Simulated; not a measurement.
Consider the redistribution: `C[SiH2][GeH2][CH3]` + `PN1C[SiH2]1` → `C[SiH2][GeH2][PH2]` + `CN1C[SiH2]1`.

Program: an electronic-structure code. Geometries: PBE0-D4/def2-TZVP. ΔE: electronic, gas phase. CCSD(T)/CBS adds triple-zeta CCSD(T) − MP2 to the extrapolated MP2 energy (def2 sets, frozen cores). Functionals use def2-TZVPP. For Ge outer-core shells are correlated without core-valence functions, which leaves a few kJ/mol of doubt a bond. Scalar relativity is left out up to krypton. One conformer a species, not always the lowest.

CCSD(T)/CBS gives +22.4 kJ/mol.

Another level gave +21.4 kJ/mol. Which?
A. CCSD(T)/def2-TZVPP
B. MP2/def2-TZVPP
C. PBE0-D4/def2-TZVPP
D. HF/def2-TZVPP

A. CCSD(T)/def2-TZVPP 21.4, PBE0-D4 12.7, HF/def2-TZVPP 31.1, MP2/def2-TZVPP 25.8 kJ/mol.

Largest T1 diagnostic among the species: 0.013.

From PBE to PBE0 (25 % exact exchange), in def2-TZVPP and without D4, ΔE moves by +3.8 kJ/mol. In def2-TZVPP, CCSD(T) changes the Hartree–Fock value by −9.7 kJ/mol (the triples alone add −2.0 kJ/mol) and MP2 changes it by −5.3 kJ/mol.

CCSD(T)/CBS has its own doubt, a few kJ/mol and more with outer-core shells, so smaller differences from it don't rank the levels.

Wall times of runs on species here: PBE0-D4/def2-TZVP vibrational analysis (2 runs), 2.8 to 3.1 min each. They ran on 2 threads of Arm Neoverse V1 or Intel Xeon at 2.8 GHz. Shared hosts; development build.
